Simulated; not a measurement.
Input (RPA@PBE/cc-pVTZ):

Input:
```yaml
crystal:
  periodic: [false, false, false]
  atoms:
    - {symbol: O, position_ang: [1.12597235, 0.31349809, -0.45928207]}
    - {symbol: B, position_ang: [0.00766325, -0.00083978, 0.02086262]}
    - {symbol: O, position_ang: [-1.16366227, -0.30936783, 0.35667418]}
    - {symbol: H, position_ang: [2.03405412, -0.00587611, -0.34018973]}
    - {symbol: H, position_ang: [-1.77085104, -0.02296707, 1.05673972]}
basis:
  gaussian:
    orbitals: cc-pVTZ
hamiltonian:
  xc: pbe
total_charge: 1
magnetization: {spin_polarized: false}
correlation: {method: rpa, electrons: outside_noble_gas}
```

Output:

```
WARN dft: RAYON_NUM_THREADS=1 ignored (pool sized by the plan → 1); use --threads N
Functional definition: PBE
integrals: 0.07 GiB planned
711 factors; integrals over basis functions are off by at most 9.1e-4 eV
mean field: 0.35 GiB planned
mean field evaluation 1: about -4771.4872 eV, gradient 1.2e2 eV
mean field evaluation 2: about -4771.4779 eV, gradient 1.2e2 eV
mean field evaluation 4: about -4791.6878 eV, gradient 2.8e1 eV
mean field evaluation 8: about -4793.3278 eV, gradient 5.6e-1 eV
mean field evaluation 16: about -4793.3284 eV, gradient 1.0e-5 eV
mean field evaluation 32: about -4730.3075 eV, gradient 7.3e1 eV
mean field -4793.32839334 eV, -176.1515694207 hartree, gradient 7.2e-7 eV, S^2 0.000000; 0 other end points of the search recorded, 0 dependent functions left out
3 core orbitals not correlated
reference -4773.61829682 eV, -175.4272367334 hartree; 8, 8 occupied and 107, 107 virtual orbitals, 711 factors
Total energy: -4796.41320023 eV, -176.2649339829 hartree
```
